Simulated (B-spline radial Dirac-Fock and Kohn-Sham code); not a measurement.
# Form factor and incoherent scattering function of Db⁶⁶⁺

System: dubnium as Db⁶⁶⁺, configuration [Kr] 4d3 (predicted ground configuration).

Level of theory: Dirac-Fock orbitals of the configuration average with a finite nucleus; a B-spline atomic structure program. f₀ is the Fourier transform of the spherical electron density, S the Waller-Hartree incoherent function, and s = sin θ/λ. The electron scattering factor follows from the Mott-Bethe formula f_e = 0.023934 Å⁻¹·(Z − f₀)/s².

| s (Å⁻¹) | f₀ | S | f_e (Å) |
| --- | --- | --- | --- |
| 0 | 39.000 | 0.000 | – |
| 0.04 | 38.987 | 0.012 | 987.472 |
| 0.05 | 38.980 | 0.019 | 632.052 |
| 0.06 | 38.971 | 0.027 | 438.984 |
| 0.08 | 38.948 | 0.048 | 247.014 |
| 0.09 | 38.934 | 0.061 | 195.212 |
| 0.12 | 38.883 | 0.108 | 109.892 |
| 0.15 | 38.818 | 0.169 | 70.400 |
| 0.19 | 38.708 | 0.269 | 43.951 |
| 0.24 | 38.537 | 0.427 | 27.617 |
| 0.3 | 38.280 | 0.661 | 17.743 |
| 0.38 | 37.856 | 1.043 | 11.129 |
| 0.48 | 37.202 | 1.623 | 7.043 |
| 0.6 | 36.253 | 2.444 | 4.571 |
| 0.76 | 34.755 | 3.694 | 2.911 |
| 0.96 | 32.608 | 5.402 | 1.880 |
| 1.21 | 29.699 | 7.591 | 1.231 |
| 1.52 | 26.097 | 10.195 | 0.817 |
| 1.92 | 21.967 | 13.235 | 0.539 |
| 2.41 | 18.075 | 16.439 | 0.358 |
| 3.04 | 14.644 | 19.723 | 0.234 |
| 3.84 | 11.566 | 22.863 | 0.152 |
| 4.83 | 8.636 | 25.913 | 0.099 |

f₀ starts at the number of electrons, 39, and has fallen to half at s ≈ 2.23 Å⁻¹. The sum of ⟨r²⟩ over the electrons is 1.103 bohr². For an ion f_e diverges as s goes to zero, because of the net charge.

Values without a named source are computed, but for edge energies of neutral atoms, which are taken from tables.
